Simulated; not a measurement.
Task: Spin polarisation of the 5p4 shell in Te. Start: [Kr] 4d10 5s2 5p(up 2, down 2); electrons of 5p are moved from spin down to spin up, other shells keep equal spins. Calculated with a radial shooting solver on a logarithmic mesh with Libxc functionals: non-relativistic Kohn-Sham, PBE, spin-polarised, spherical densities, point nucleus. Estimate the energy gained and the exchange splitting at a moment of 2 Bohr magnetons.

Result: At moment 2 the spin-polarisation energy is -0.624 eV and the 5p exchange splitting 1.255 eV, that is 0.627 eV per Bohr magneton; E = -I m^2/4 would give I = 0.624 eV.

Two timed runs behind this took 0.19 s of wall time each, on one thread (processor not recorded).
